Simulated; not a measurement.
Question: Excited configurations of Cm I: one electron is placed in a higher orbital outside [Rn] 5f7 7s2. The ground configuration is [Rn] 5f7 6d1 7s2. All-electron calculation, scalar-relativistic Kohn-Sham, LDA (Slater exchange, Perdew-Wang correlation), spin-polarised, spherical densities, finite nucleus; open shells are filled with parallel spins first (spin-orbit coupling, left out, can overturn this in heavy ions); Fermi nuclear charge, rms radius 5.8153 fm. Program: a radial shooting solver on a logarithmic mesh with Libxc functionals. Excitation = E - E(ground); binding = E(ion) - E, where the ion is the core of charge +1; n* = 1/sqrt(2 binding) in atomic units, and the quantum defect is n - n*.

outer orbital  excitation (eV)  binding (eV)     n*  quantum defect  eigenvalue (eV)  <r> (bohr)
6f                       4.905         0.958  3.768           2.232           -0.453       16.21
7p                       1.745         4.118  1.818           5.182           -2.212       5.236
7d                       4.265         1.599  2.917           4.083           -0.787       10.67

Estimate the row for 7f.

Answer: excitation (eV) 5.192; binding (eV) 0.672; n* 4.501; quantum defect 2.499; eigenvalue (eV) -0.385; <r> (bohr) 27.41. The Delta-SCF ionisation energy is 5.864 eV (NIST Atomic Spectra Database: 5.992 eV, measured). Self-interaction in the functional shifts the binding energies and quantum defects, so they are the method's values and not measured ones. Open shells are spherical and high-spin; term and fine-structure splittings are not resolved. Spin-orbit splitting is averaged out at the scalar-relativistic level.

Cost: 6 timed runs behind this took 0.35 to 0.4 s of wall time each (median 0.36 s), on one thread (processor not recorded).
